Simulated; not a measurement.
Input (RI-MP2/def2-QZVPPD):
A basis named .json is the Basis Set Exchange file of that set.

Input:
```yaml
crystal:
  periodic: [false, false, false]
  atoms:
    - {symbol: Cl, position_ang: [-0.00000000, -0.00000000, -2.60541295]}
    - {symbol: I, position_ang: [0.00000000, 0.00000000, 0.00000000]}
    - {symbol: Cl, position_ang: [0.00000000, 0.00000000, 2.60541295]}
basis:
  gaussian:
    orbitals: def2-QZVPPD.json
    fitting: {mean_field: def2-universal-jkfit, correlation: def2-QZVPPD-RIFIT.json}
total_charge: -1
magnetization: {spin_polarized: true, initial_magnetization: 2}
correlation: {method: mp2, electrons: outside_noble_gas}
```

End of the output:

```
integrals: 0.29 GiB planned
474 factors; integrals over basis functions are off by at most 1.5e0 eV
658 factors; integrals over basis functions are off by at most 9.0e-1 eV
mean field: 0.96 GiB planned
mean field evaluation 1: about -33079.7746 eV, gradient 1.3e1 eV
mean field evaluation 2: about -33080.7168 eV, gradient 7.7e0 eV
mean field evaluation 4: about -33081.0975 eV, gradient 1.0e0 eV
mean field evaluation 8: about -33081.1400 eV, gradient 1.1e-5 eV
mean field evaluation 16: about -33080.4662 eV, gradient 1.3e0 eV
mean field evaluation 32: about -33081.0795 eV, gradient 2.4e0 eV
mean field -33081.13996695 eV, -1215.7094705833 hartree, gradient 1.8e-6 eV, S^2 2.023450; 9 other end points of the search recorded, 0 dependent functions left out
19 core orbitals not correlated
reference -33081.13996695 eV, -1215.7094705833 hartree; 12, 10 occupied and 218, 220 virtual orbitals, 658 factors
second order -16.18346315 eV of doubles, -0.00000000 eV of singles
Total energy: -33097.32343010 eV, -1216.3042018846 hartree
```
